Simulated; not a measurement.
Molecular dynamics of CH$_{6}$BCl$_{2}$N

The input (input.yaml):

```yaml
crystal:
  periodic: [false, false, false]
  atoms:
    - { symbol: B, position_ang: [-0.09852, -0.358548, 0.216548] }
    - { symbol: H, position_ang: [-0.893912, 0.283019, 1.205569] }
    - { symbol: Cl, position_ang: [1.406261, 0.626162, 0.16202] }
    - { symbol: Cl, position_ang: [-1.153822, -0.36303, -1.244729] }
    - { symbol: "N", position_ang: [-0.004187, -1.738802, 0.882953] }
    - { symbol: H, position_ang: [-0.489157, -2.45752, 0.352602] }
    - { symbol: C, position_ang: [1.183348, -2.195299, 1.576089] }
    - { symbol: H, position_ang: [0.951358, -3.078265, 2.190218] }
    - { symbol: H, position_ang: [2.006187, -2.450077, 0.886508] }
    - { symbol: H, position_ang: [1.553591, -1.405855, 2.245222] }
    - { symbol: H, position_ang: [-0.764849, -0.668988, 1.437701] }
basis:
  gaussian: { orbitals: def2-SVP }
hamiltonian:
  xc: pbe0
  dispersion: d4
md:
  timestep: 0.5
  n_steps: 200
  ensemble: nve
  temperature: 300.0
  initial_velocities: maxwell_boltzmann
  seed: 10589
```

Launched with:

```bash
$ dft run input.yaml --threads 4 --pin off --max-ram 5120MiB --backend cpu --events-out ev --progress --plain --runs-dir out
```

It starts at the highest image of a converged band. Of that band: The profile has 2 maxima (images 1, 4) with wells between them (image 2): this band takes more than one step, which may be the mechanism or a detour left from its start path. Neighbouring images differ by up to 1.9 eV, so the band resolves the path poorly. A vibrational analysis at the climbing image gives one clearly imaginary mode, 1319i cm⁻¹: a first-order saddle point.

Output, in part (step lines, the closing report, with atoms numbered from 0):

```
md step     0: t =     0.00 fs  T =   300.0 K  F+E_penalty+E_count = -28325.38782757 eV  E_kin = 0.349002 eV  conserved = -28325.03882557 eV  (27 SCF iters)
[... lines left out ...]
Total energy: -28325.81023868 eV, -1040.9543263477 hartree
Atom 0 at    -0.345457    -0.198055     0.350265 Å, force     1.633265    -0.348275    -0.234888 eV/Å
Atom 1 at    -0.925589     0.309917     1.297926 Å, force     0.256407    -0.200087    -0.345899 eV/Å
Atom 2 at     1.561022     0.625763     0.068901 Å, force    -2.299204    -1.153112     0.407475 eV/Å
Atom 3 at    -1.238406    -0.324033    -1.253498 Å, force     0.470312    -0.131050     0.952325 eV/Å
Atom 4 at     0.044609    -1.956647     0.831084 Å, force     3.640595     3.914839    -1.552141 eV/Å
Atom 5 at     0.377322    -2.287188    -0.065451 Å, force     0.731730     0.131630    -0.571910 eV/Å
Atom 6 at     1.081380    -2.137932     1.824564 Å, force     0.769106     2.969350    -1.082542 eV/Å
Atom 7 at     1.714005    -2.973585     1.771921 Å, force     0.373345    -2.038222    -0.058931 eV/Å
Atom 8 at     1.745573    -1.309026     1.540659 Å, force     0.583379    -0.041879    -0.157954 eV/Å
Atom 9 at     0.890712    -1.773990     2.802879 Å, force    -1.208208    -0.316795     1.390599 eV/Å
Atom 10 at    -0.721663    -2.478831     0.879153 Å, force    -4.950728    -2.786400     1.253865 eV/Å
Dipole moment:    -0.059382    -1.148587     0.514713 e Å
```

The steps, from the saved trajectory:

```csv
time (fs),T (K),potential energy less start (eV),conserved less start (meV/atom)
0,300,0.000,0.00
3,167,0.156,0.19
6,240,0.071,0.17
9,707,-0.471,0.15
12,1288,-1.149,0.00
15,1155,-0.996,-0.08
18,802,-0.581,0.24
21,1136,-0.976,-0.30
24,1310,-1.180,-0.45
27,888,-0.682,0.16
30,903,-0.705,-0.30
33,710,-0.478,-0.11
36,461,-0.185,0.18
39,598,-0.347,-0.03
42,893,-0.688,0.20
45,1114,-0.947,0.04
48,1163,-1.004,0.00
51,1096,-0.922,0.40
54,1334,-1.206,-0.26
57,1010,-0.825,0.10
60,882,-0.681,-0.33
63,670,-0.434,-0.36
66,510,-0.241,0.24
69,1003,-0.822,-0.36
72,1189,-1.036,-0.16
75,1259,-1.115,0.10
78,1447,-1.337,-0.19
81,1076,-0.899,0.41
84,902,-0.700,0.00
87,704,-0.469,0.11
90,630,-0.381,0.28
93,750,-0.526,-0.24
96,509,-0.241,0.22
99,756,-0.533,-0.22
```

All steps were run. The conserved energy stayed within 0.53 meV per atom of its start (net change 0.46 meV per atom), so the integration is sound. The kinetic energy rose, since the run started high on the potential surface and went downhill. A run of 0.1 ps of so small a system gives no equilibrium averages. The orbitals stay closed-shell, which can raise the energy where a bond breaks towards radicals; this wasn't checked here.

Between its relaxed ends the band would form H2–H11 and break B1–H2, N5–H11. These pairs go: H2–H11 0.99 → 2.83 Å, B1–H2 1.42 → 1.22 Å, N5–H11 1.43 → 0.93 Å. In the last frame they stand as before the step (other bonds may differ from the relaxed reactants and products). Also parted: B1–H11 1.43 → 2.37 Å. It ends as one piece, CH6BCl2N. Pairs count as bonded within 1.25 times the sum of covalent radii (0.12 Å more for H–H).

Last frame:

```xyz
11
Properties=species:S:1:pos:R:3
B -0.345 -0.198 0.350
H -0.926 0.310 1.298
Cl 1.561 0.626 0.069
Cl -1.238 -0.324 -1.254
N 0.045 -1.957 0.831
H 0.377 -2.287 -0.066
C 1.081 -2.138 1.825
H 1.714 -2.974 1.772
H 1.746 -1.309 1.541
H 0.891 -1.774 2.803
H -0.722 -2.479 0.879
```

Run time: 5.2 min on 4 threads of Arm Neoverse V2, on a shared host, peak memory 0.24 GiB.
